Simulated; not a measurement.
Reactions of C3H8MgO (`C[CH](C)[Mg][OH]`).

Gas-phase electronic energies from the program, PBE0-D4/def2-TZVP geometries. CCSD(T)/CBS is the MP2 limit (def2-TZVPP, def2-QZVPP) plus CCSD(T) − MP2 in def2-TZVPP, frozen cores. This one scheme is used for every species. DFT in def2-TZVPP. Triplets are unrestricted, without spin–orbit coupling. For Mg outer-core shells are correlated without core-valence functions, which leaves a few kJ/mol of doubt a bond. Each species was taken in one conformer, which may not be the lowest.

```json
{"reaction": "`C[CH](C)[Mg][OH]` + `B1CN1` → `CN1BC1` + `C[CH2][Mg][OH]`", "CCSD(T)/CBS(def2) (eV)": "0.03"}
{"reaction": "`C[CH](C)[Mg][OH]` + `[SiH3]N[SiH3]` → `[OH][Mg][N]([SiH3])[SiH3]` + propane", "CCSD(T)/CBS(def2) (eV)": "?"}
{"reaction": "`C[CH](C)[Mg][OH]` + NH₃ → `C[CH](C)[Mg][NH2]` + H₂O", "CCSD(T)/CBS(def2) (eV)": "0.68"}
{"reaction": "`C[CH](C)[Mg][OH]` → `[CH2]` (triplet) + `C[CH2][Mg][OH]`", "CCSD(T)/CBS(def2) (eV)": "?"}
{"reaction": "`C[CH](C)[Mg][OH]` + CH₄ → `CC(C)C` + `[OH][MgH]`", "CCSD(T)/CBS(def2) (eV)": "0.00"}
{"reaction": "`C[CH](C)[Mg][OH]` → `[OH][MgH]` + propene", "CCSD(T)/CBS(def2) (eV)": "0.98"}
{"reaction": "`C[CH](C)[Mg][OH]` + H₂ → `[OH][MgH]` + propane", "CCSD(T)/CBS(def2) (eV)": "-0.63"}
{"reaction": "`C[CH](C)[Mg][OH]` + HCl → `[OH][Mg][Cl]` + propane", "CCSD(T)/CBS(def2) (eV)": "?"}
{"reaction": "`C[CH](C)[Mg][OH]` + H₂O → `[OH][Mg][OH]` + propane", "CCSD(T)/CBS(def2) (eV)": "-1.62"}
{"reaction": "`C[CH](C)[Mg][OH]` + `CCN` → ethylmethylamine + `C[CH2][Mg][OH]`", "CCSD(T)/CBS(def2) (eV)": "0.17"}
```

Fill in the missing values. (An estimate is asked.)

The program gave: `C[CH](C)[Mg][OH]` + `[SiH3]N[SiH3]` → `[OH][Mg][N]([SiH3])[SiH3]` + propane: -1.45 eV; `C[CH](C)[Mg][OH]` → `[CH2]` (triplet) + `C[CH2][Mg][OH]`: +4.40 eV; `C[CH](C)[Mg][OH]` + HCl → `[OH][Mg][Cl]` + propane: -2.49 eV.

Largest T1 diagnostic: 0.013, for `B1CN1`.

Wall times of runs on species here (2 to 14 atoms): PBE0-D4/def2-TZVPP single point (21 runs), 0.05 to 4.3 s each on 2 to 4 threads; PBE0-D4/def2-TZVP relaxation (21 runs), 0.15 to 63 s each on 2 to 4 threads; CCSD(T)/def2-TZVPP single point (21 runs), 0.1 s to 4 min each on 2 to 4 threads, plus one NVIDIA H100 GPU for one of the runs; PBE0-D4/def2-TZVP vibrational analysis (21 runs), 0.15 s to 2.8 min each on 2 to 4 threads. They ran on various AMD EPYC, Arm Neoverse and Intel Xeon processors (where recorded). Some hosts and some GPUs were shared with other jobs. The program was a development build.
